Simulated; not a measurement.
**Nudged elastic band run: C2H9AlOSi**

Input:

```yaml
crystal:
  periodic: [false, false, false]
  atoms:
    - { symbol: O, position_ang: [-0.139599, 0.05157, 1.5667] }
    - { symbol: C, position_ang: [0.774355, -0.371224, 0.367141] }
    - { symbol: Al, position_ang: [0.459048, -1.847441, 1.629929] }
    - { symbol: C, position_ang: [0.08865, -0.149282, -0.969649] }
    - { symbol: Si, position_ang: [-0.504902, 1.630062, -1.32367] }
    - { symbol: H, position_ang: [-1.047935, 0.198029, 1.249364] }
    - { symbol: H, position_ang: [1.644381, 0.27682, 0.484753] }
    - { symbol: H, position_ang: [1.446031, -2.127645, 2.839707] }
    - { symbol: H, position_ang: [-0.795518, -2.769131, 1.291628] }
    - { symbol: H, position_ang: [0.823541, -0.406885, -1.745663] }
    - { symbol: H, position_ang: [-0.743113, -0.852451, -1.117254] }
    - { symbol: H, position_ang: [0.615841, 2.59178, -1.145608] }
    - { symbol: H, position_ang: [-1.601274, 2.012342, -0.387093] }
    - { symbol: H, position_ang: [-1.032307, 1.734254, -2.711585] }
basis:
  gaussian: { orbitals: "6-31G*" }
hamiltonian:
  xc: b3lyp
neb:
  order_check: false
  images: 9
  f_tol: 0.05
  max_iterations: 40
  initial_path: idpp
  final_atoms:
    - { symbol: O, position_ang: [-0.37069794, -0.03215865, 1.41708921] }
    - { symbol: C, position_ang: [0.67175747, -0.4133729, 0.31252401] }
    - { symbol: Al, position_ang: [0.33889143, -1.89502416, 1.56448378] }
    - { symbol: C, position_ang: [0.05287606, -0.17601152, -1.05090997] }
    - { symbol: Si, position_ang: [-0.58525521, 1.59208299, -1.3670264] }
    - { symbol: H, position_ang: [0.00254148, 0.63664088, 2.01485134] }
    - { symbol: H, position_ang: [1.53985883, 0.23110439, 0.47747878] }
    - { symbol: H, position_ang: [1.27785095, -1.9757857, 2.84744168] }
    - { symbol: H, position_ang: [-0.78168637, -2.96927152, 1.2338084] }
    - { symbol: H, position_ang: [0.83355848, -0.39376191, -1.79430993] }
    - { symbol: H, position_ang: [-0.75436667, -0.89263933, -1.24919135] }
    - { symbol: H, position_ang: [0.42268272, 2.57831892, -0.8772362] }
    - { symbol: H, position_ang: [-1.87235067, 1.86300213, -0.67441597] }
    - { symbol: H, position_ang: [-0.78846156, 1.81767438, -2.82588737] }
```

Launched with:

```bash
$ dft run input.yaml --threads 2 --pin off --max-ram 3072MiB --backend cpu --events-out ev --progress --plain --runs-dir out
```

Output, in part (warnings, iteration lines, the closing report on the highest movable image, with atoms numbered from 0):

```
NEB end point (image 0): max|allowed force component| = 1.486e-2 eV/Å (the criterion of neb.relax_end_points is 1.000e-2)
NEB end point (image 10): max|allowed force component| = 8.028e-3 eV/Å (the criterion of neb.relax_end_points is 1.000e-2)
NEB iter   1: max|band force component| = 8.048e-1 eV/Å  barrier→ = 0.2356 eV  barrier← = 0.2386 eV  Δτ_max = 0.0907 Å  (271 SCF iters)
NEB iter   2: max|band force component| = 3.171e-1 eV/Å  barrier→ = 0.1729 eV  barrier← = 0.1758 eV  CI = image 5  Δτ_max = 0.0630 Å  (227 SCF iters)
NEB iter   3: max|band force component| = 2.270e-1 eV/Å  barrier→ = 0.1551 eV  barrier← = 0.1580 eV  CI = image 5  Δτ_max = 0.1202 Å  (222 SCF iters)
NEB iter   4: max|band force component| = 4.199e-1 eV/Å  barrier→ = 0.1330 eV  barrier← = 0.1360 eV  CI = image 5  Δτ_max = 0.0604 Å  (218 SCF iters)
NEB iter   5: max|band force component| = 2.004e-1 eV/Å  barrier→ = 0.1273 eV  barrier← = 0.1303 eV  CI = image 5  Δτ_max = 0.1207 Å  (223 SCF iters)
NEB iter   6: max|band force component| = 1.613e-1 eV/Å  barrier→ = 0.1239 eV  barrier← = 0.1269 eV  CI = image 5  Δτ_max = 0.0830 Å  (224 SCF iters)
NEB iter   7: max|band force component| = 1.184e-1 eV/Å  barrier→ = 0.1217 eV  barrier← = 0.1247 eV  CI = image 5  Δτ_max = 0.1064 Å  (219 SCF iters)
NEB iter   8: max|band force component| = 1.150e-1 eV/Å  barrier→ = 0.1202 eV  barrier← = 0.1232 eV  CI = image 5  Δτ_max = 0.0604 Å  (220 SCF iters)
NEB iter   9: max|band force component| = 8.651e-2 eV/Å  barrier→ = 0.1205 eV  barrier← = 0.1235 eV  CI = image 5  Δτ_max = 0.0317 Å  (216 SCF iters)
NEB iter  10: max|band force component| = 8.397e-2 eV/Å  barrier→ = 0.1195 eV  barrier← = 0.1225 eV  CI = image 5  Δτ_max = 0.0198 Å  (211 SCF iters)
NEB iter  11: max|band force component| = 4.827e-2 eV/Å  barrier→ = 0.1194 eV  barrier← = 0.1224 eV  CI = image 5  Δτ_max = 0.0000 Å  (434 SCF iters)
Total energy: -18741.60809175 eV, -688.7413938536 hartree
Atom 0 at    -0.332135    -0.126119     1.492117 Å, force     0.003392    -0.011684     0.001633 eV/Å
Atom 1 at     0.694592    -0.327141     0.405483 Å, force     0.001062     0.004198    -0.005024 eV/Å
Atom 2 at     0.492533    -1.900450     1.602408 Å, force    -0.002858     0.002134     0.003488 eV/Å
Atom 3 at     0.082957    -0.172909    -0.981239 Å, force     0.003241    -0.011428    -0.005545 eV/Å
Atom 4 at    -0.539181     1.578876    -1.388991 Å, force     0.002190     0.008847     0.004098 eV/Å
Atom 5 at    -0.797513     0.724524     1.545561 Å, force    -0.001613     0.006823    -0.001653 eV/Å
Atom 6 at     1.510124     0.381949     0.582748 Å, force    -0.000301    -0.000133     0.000449 eV/Å
Atom 7 at     1.420718    -2.045108     2.884633 Å, force     0.000384     0.000782    -0.000113 eV/Å
Atom 8 at    -0.530172    -3.037360     1.166330 Å, force    -0.000366    -0.000433     0.000702 eV/Å
Atom 9 at     0.854692    -0.436025    -1.718561 Å, force    -0.002005     0.000537     0.001609 eV/Å
Atom 10 at    -0.729769    -0.896325    -1.125261 Å, force     0.001064    -0.000107     0.000946 eV/Å
Atom 11 at     0.606266     2.520767    -1.521618 Å, force     0.000702    -0.000102    -0.002570 eV/Å
Atom 12 at    -1.397978     2.092047    -0.277438 Å, force    -0.005860    -0.001011    -0.000349 eV/Å
Atom 13 at    -1.347935     1.614074    -2.637472 Å, force     0.000968     0.001575     0.002331 eV/Å
Dipole moment:    -0.058201     0.392534    -0.216984 e Å
```

It converged. A vibrational analysis at the climbing image gives one clearly imaginary mode, 370i cm⁻¹: a first-order saddle point.

Final band (atoms are numbered from 1 in the order of the input):

```
image  path coordinate (Å)  energy (eV)  angle H6–O1–Al3 (°)
    0                 0.00        0.000                  116
    1                 0.25        0.002                  118
    2                 0.50        0.010                  124
    3                 0.75        0.038                  138
    4                 0.99        0.090                  157
    5                 1.24        0.119                  173
    6                 1.63        0.060                  144
    7                 2.02        0.011                  123
    8                 2.41        0.003                  119
    9                 2.80       -0.001                  118
   10                 3.19       -0.003                  117
```

Run time: 4.6 min on 2 threads of Arm Neoverse V2, with other jobs on the host, peak memory 0.25 GiB.
